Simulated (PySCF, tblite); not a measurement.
Isomers of CH8ClO2Si3 (doublet state). All values are computed: GFN2-xTB (tblite) harmonic vibrations without scaling, gas phase. This tight-binding method is rough: wavenumbers can miss measured ones by several per cent, in bad cases by 10 to 20. Modes of hydrogen on silicon can be 10 to 20 % off. One conformer each. Open shells enter through the occupations alone, without spin polarisation, and single modes of such species can be off by tens of per cent.

Electronic energies: B3LYP/pcH-1 single points on the GFN2-xTB geometries (PySCF, gas phase).

```
                 SMILES  electronic energy, lowest = 0 (kJ/mol)
C[Si](O[SiH3])O[SiH2]Cl                                     0.0
 [SiH3]O[SiH2]OC[SiH]Cl                                   213.4
[SiH2]OC[SiH2]O[SiH2]Cl                                   224.9
```

How do GFN2-xTB zero-point energies change the relative energies?

```
                 SMILES  ZPE (kJ/mol)  of it from modes above 1550 cm⁻¹  electronic (kJ/mol)  with ZPE, lowest = 0 (kJ/mol)  lowest mode (cm⁻¹)  rings
C[Si](O[SiH3])O[SiH2]Cl         230.5                             122.9                  0.0                            0.0                  25      0
 [SiH3]O[SiH2]OC[SiH]Cl         224.8                             116.3                213.4                          207.7                  3i      0
[SiH2]OC[SiH2]O[SiH2]Cl         224.4                             117.5                224.9                          218.8                  33      0
```

The zero-point energies span 6.1 kJ/mol, from `[SiH2]OC[SiH2]O[SiH2]Cl` to `C[Si](O[SiH3])O[SiH2]Cl`. Slightly imaginary modes are left out of the zero-point energy: `[SiH3]O[SiH2]OC[SiH]Cl` 2.9i cm⁻¹. The order is unchanged.

And how do the electronic energies of GFN2-xTB itself compare?

`C[Si](O[SiH3])O[SiH2]Cl` 0.0; `[SiH3]O[SiH2]OC[SiH]Cl` 148.8; `[SiH2]OC[SiH2]O[SiH2]Cl` 159.2 kJ/mol, lowest = 0. Against the energies above, taken from the same isomer `C[Si](O[SiH3])O[SiH2]Cl`, the largest difference is 65.7 kJ/mol.

Wall times with 15 atoms in the input: PySCF (3 runs), 2.1 to 2.3 min each. They ran on one thread of Arm Neoverse V1 or Arm Neoverse V2. The times give a sense of scale. The hosts were shared, so the times are rough.
